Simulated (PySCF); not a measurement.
Bonds: Hf1-C2, Hf1-C6, Hf1-C7, Hf1-C8, Hf1-C9, Hf1-Cl16, Hf1-Cl17, Hf1-Cl18, C2-B3, C2-C6, C2-C9, B3-O4, B3-O5, C6-C7, C7-C8, C8-C9. O4 carries H10; O5 carries H11; C6 carries H12; C7 carries H13; C8 carries H14; C9 carries H15.

Geometry: PBE0-D3(BJ)/def2-SVP; GIAO absolute shieldings from PySCF, gas phase, scalar relativity only through the core potential, averaged over equivalent atoms.

At B3LYP/pcSseg-1 (def2-TZVP on Hf) (278 basis functions, 94 s wall time on 1 thread of an Arm Neoverse V1, shared host):
```csv
atoms,σ (ppm)
C6/C9,51.0
C2,53.9
C7/C8,53.9
B3,73.1
O4/O5,214.2
H12/H15,24.37
H13/H14,24.73
H10/H11,28.10
Cl16/Cl17/Cl18,545.6
```

Q: What do these become at PBE0/pcSseg-1 (def2-TZVP on Hf)?

A: 
```tsv
atoms	σ at PBE0/pcSseg-1 (def2-TZVP on Hf)	change
C6/C9	57.0	+6.0
C2	60.4	+6.5
C7/C8	59.8	+5.9
B3	76.2	+3.1
O4/O5	216.3	+2.1
H12/H15	24.14	-0.23
H13/H14	24.49	-0.24
H10/H11	27.90	-0.20
Cl16/Cl17/Cl18	570.4	+24.8
```

The largest change is at Cl16/Cl17/Cl18 (chlorine bonded to Hf). Cost: 278 basis functions, 2.1 min wall time on 1 thread of an Arm Neoverse V1, shared host. The order of the carbon signals changes between the two levels.

Hf is described by an effective core potential, so it has no shielding of its own here; spin–orbit effects on the atoms bonded to it, which can be large, are absent, and the values of these neighbours are rough. A carbon bonded to boron is broadened by the quadrupolar boron nucleus and is often missing from a measured spectrum.
